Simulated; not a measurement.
Cu(IH)(OH) (C₃H₅CuN₂O), relaxed as a singlet with RKS r2SCAN-D4/def2-SVP, starting from the GFN2-xTB geometry. Force threshold 0.02 eV/Å.

Start:

Cartesian coordinates in Å:
```
Cu -1.895 -0.733 -0.652
C -0.265 -0.097 -0.073
N -0.049 0.830 0.891
C 1.286 1.083 1.061
C 1.942 0.296 0.181
N 0.983 -0.412 -0.497
H -0.793 1.267 1.410
H 1.652 1.788 1.778
H 2.987 0.183 -0.016
H 1.170 -1.086 -1.220
O -3.492 -1.221 -1.092
H -3.526 -1.897 -1.770
```

| step | energy (eV) | largest force component (eV/Å) | SCF passes |
| --- | --- | --- | --- |
| 1 | -52843.3928 | 1.448 | 24 |
| 2 | -52843.4534 | 0.641 | 23 |
| 3 | -52843.4662 | 0.115 | 23 |
| 4 | -52843.4670 | 0.058 | 23 |
| 5 | -52843.4678 | 0.062 | 22 |
| 6 | -52843.4679 | 0.018 | 23 |

Force components are those of the run's own axes.

End:

```xyz
12

Cu   -1.9189   -0.7242   -0.6384
C    -0.2960   -0.0821   -0.0648
N    -0.0383    0.8477    0.9052
C     1.3123    1.0949    1.0725
C     1.9551    0.2907    0.1789
N     0.9634   -0.4031   -0.4913
H    -0.7816    1.2948    1.4283
H     1.7002    1.8050    1.7981
H     3.0140    0.1613   -0.0289
H     1.1219   -1.0839   -1.2241
O    -3.5381   -1.2727   -1.1138
H    -3.4941   -1.9284   -1.8216
```

By distances, no bond broke or formed. The bond that changes most is Cu1–O11, from 1.73 to 1.77 Å (atoms count from 1).

No frequencies were taken in this run, so the end may be a saddle point.

Run time 12 s (4 threads of Intel Xeon Platinum 8223CL on a shared host).
